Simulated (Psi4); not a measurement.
Cl3Ga (SMILES [Cl][Ga]([Cl])[Cl]), singlet, geometry from GFN2-xTB (such geometries of metal compounds can be far from the true shape).

Input for Psi4:
```
memory 2 GB

molecule mol {
0 1
Ga    0.000000    0.000000   -0.000000
Cl   -1.760000   -1.105817   -0.208205
Cl    0.100325    1.952147   -0.736775
Cl    1.659675   -0.846330    0.944980
}

set {
  basis sto-3g
  reference rks
}

energy('svwn')
print_variables()
```

**Question.** Estimate the nuclear repulsion energy that SVWN/STO-3G run with Psi4 returns for this input.

**Answer.** 527.3017 Eh

**Question.** Predict the dipole moment from SVWN/STO-3G.

**Answer.** 0.00 D

**Question.** Estimate the total energy that SVWN/STO-3G returns for this input.

**Answer.** -3261.890723 Ha

**Question.** Estimate the number of basis functions that SVWN/STO-3G returns for this input.

**Answer.** 45
